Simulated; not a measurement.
Spin states of CsBr, started from a rough parent molecule geometry. Each multiplicity (1, 3) was relaxed separately, from its own r2SCANh/def2-TZVP with def2 ECPs geometry; that of the singlet:

```xyz
2

Cs    -1.0694    -0.7313    -0.8651
Br     1.0694     0.7313     0.8651
```

Charge 0. Energies are electronic, without zero-point terms. Runs at multiplicity 5 are not shown (unconverged, doubtful or too high), so this orders the listed states alone. The multiplicity alone is fixed; the spatial state is the one that the search reached.

Results with frozen-core MP2/def2-TZVP with def2 ECPs (restricted for the singlet, unrestricted otherwise):

```csv
state,ΔE (kcal/mol),<S²> of the reference,point group,bonding,Hessian
singlet,0.0,0.00,C∞v,same bonds,minimum
triplet,92.0,2.01,C∞v,separated Cs + Br (closest contact Cs···Br 4.8 Å),minimum
```

- singlet: Distances (Å): Cs1–Br2 3.144.
- triplet: Shortest distance (Å): Cs1···Br2 4.77. This is the r2SCANh starting distance, which already met the force threshold at MP2; the surface is very flat (stretch 10 cm⁻¹), so the distance is only loosely fixed.

Spin–orbit coupling is left out, which matters for heavy atoms.
triplet: Which piece holds the spin is not read from the run.
